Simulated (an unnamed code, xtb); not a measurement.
## Relative energy of two isomers of B2FH5Si

Structure a is `BB[SiH2]F`, a singlet and structure b is `F[B+][BH2-][SiH3]`, a singlet. Both are isolated molecules in the gas phase, relaxed with B3LYP-D3(BJ)/6-311G**; the shapes shown needn't be the lowest conformers.

a (Å):

| atom | x (Å) | y (Å) | z (Å) |
| --- | --- | --- | --- |
| B | 0.8645 | -1.1691 | -1.3184 |
| B | 0.3926 | -0.8833 | 0.1965 |
| F | -0.0259 | 2.0445 | -0.4463 |
| Si | -0.1405 | 0.9662 | 0.7740 |
| H | 0.0821 | -1.4453 | -2.1797 |
| H | 2.0066 | -1.0549 | -1.6544 |
| H | 0.3224 | -1.7035 | 1.0630 |
| H | 0.7483 | 1.4370 | 1.8688 |
| H | -1.5522 | 0.9698 | 1.2400 |

b (Å):

```xyz
9

B    -0.4951    1.7650    0.3109
B     0.3259    0.5624    0.8617
F    -1.0998    2.8190   -0.0406
Si    1.3658    1.5233    2.3559
H    -0.3855   -0.2563    1.3808
H     1.1262    0.1682    0.0556
H     2.2399    2.6201    1.8509
H     0.4807    2.1257    3.3931
H     2.2363    0.5222    3.0280
```

Energies in hartree; the thermal terms are from B3LYP-D3(BJ)/6-311G** harmonic frequencies (ideal gas, rigid rotor, one conformer each, 298.15 K, 1 atm) and include the zero-point energy:

|  | a | b |
| --- | --- | --- |
| E, CCSD(T)/def2-TZVP | −441.348986 | −441.352462 |
| zero-point energy | 0.051313 | 0.051395 |
| H(298 K) − E | 0.058733 | 0.058725 |
| G(298 K) − E | 0.021554 | 0.021380 |

**Question.** Work out ΔE, ΔE₀, ΔH and ΔG for a → b in kJ/mol (1 Eh = 2625.50 kJ/mol) and the equilibrium ratio [b]/[a].

**Answer.** 1. ΔE = −441.352462 − (−441.348986) = −0.003476 Eh = −9.13 kJ/mol.
2. ΔE₀ = ΔE + ΔZPE = −0.003476 + (+0.000082) Eh = −8.91 kJ/mol.
3. ΔH = ΔE + (−0.000008) Eh = −9.15 kJ/mol.
4. ΔG = ΔE + (−0.000174) Eh = −9.58 kJ/mol, so ΔS = (ΔH − ΔG)/T = +1.5 J/(mol K).
5. kT = 0.9442 mEh, so K = [b]/[a] = exp(−ΔG/kT) = exp(+3.87) ≈ 48.

Structure b is favoured at this temperature. An error of 4 kJ/mol in ΔG would change K by a factor of 5. HF/def2-TZVP gave ΔE the other sign. Mirror images and further conformers aren't counted.

As drawn, b has 1 B–F, 1 Si–H in place of 1 F–Si, 1 B–H.

Other levels gave ΔE = −21.3 (B3LYP-D3(BJ)/6-311G**); +49.1 (HF/def2-TZVP); −14.4 (MP2/def2-TZVP) kJ/mol. The correlated steps freeze 8 core orbitals. Programs: unnamed code.

The unnamed code was a development build.
